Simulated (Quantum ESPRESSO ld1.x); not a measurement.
The numbers below are computed, except where a source is named.
Species: the neptunium ion Np82+. Configuration: [Ne] 3s1 (the NIST ground configuration).

Code: ld1.x of Quantum ESPRESSO 7.5. Model: Dirac Kohn-Sham, LDA (Slater exchange, Perdew-Zunger correlation), spin-unpolarised, spherical densities, point nucleus.

Energy parts (Ry):
part                     energy
total                 -38209.96
kinetic                50170.82
electron-nucleus      -90412.38
Hartree                 2395.23
exchange-correlation    -363.63

Orbitals (lengths in bohr, moments of r in powers of bohr; <r^-3> diverges for s and p1/2):
| orbital | occ. | eigenvalue (Ry) | <r^-3> |
|---|---|---|---|
| 1s1/2 | 2 | -9360.25 | - |
| 2s1/2 | 2 | -2226.71 | - |
| 2p1/2 | 2 | -2178.37 | - |
| 2p3/2 | 4 | -1872.21 | 38060 |
| 3s1/2 | 1 | -915.535 | - |

The highest occupied level is 3s1/2 at -12456.5 eV. Summed over all electrons, <r^2> = 0.04762 bohr^2, which gives a Langevin (diamagnetic) susceptibility term of -0.0377 x 10^-6 cm^3/mol. The density falls to 0.001 e/bohr^3 at r = 0.39 bohr.

Time and hardware: the calculation behind this took 0.79 s on one thread (processor not recorded).
